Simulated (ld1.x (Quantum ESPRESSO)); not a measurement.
**Li: TM pseudisation with PBEsol, scalar-relativistic reference atom.**

| Item | Value |
| --- | --- |
| Element | Li (Z = 3) |
| Generator | ld1.x (Quantum ESPRESSO) 7.5 |
| Type | norm-conserving Troullier–Martins (Kleinman–Bylander form) |
| Functional | PBEsol |
| Relativity | scalar-relativistic |
| Frozen core | [He] |
| Valence charge | 1 |
| Reference configuration | 2s0 2p1 |
| Partial waves | 2s (bound, empty): rc 1.90 bohr; 2p (bound): rc 4.20 bohr |
| Local potential | the p channel |
| Core correction | none |

(1) Estimate the cutoffs (Ry, on a coarse ladder) from which the occupation-weighted sum of valence levels, in a spherical-Bessel basis at the reference potential, stays within 10 and 1 mRy of its value at 400 Ry.

(2) What does a ghost test show?

(3) Tests: 2s1 2p0; 2s0.5 2p0. Which has the largest error in its energy relative to the reference configuration, and how large is it?

Results:

(1) 6 Ry and 6 Ry.

(2) No extra level below or beside the all-electron valence levels (s, p, d, f tested).

(3) 2s1 2p0, with -3.4 meV (all-electron minus pseudo) on -1.76 eV.

Cost: the calculation behind this took 0.34 s of wall time on one thread (processor not recorded).
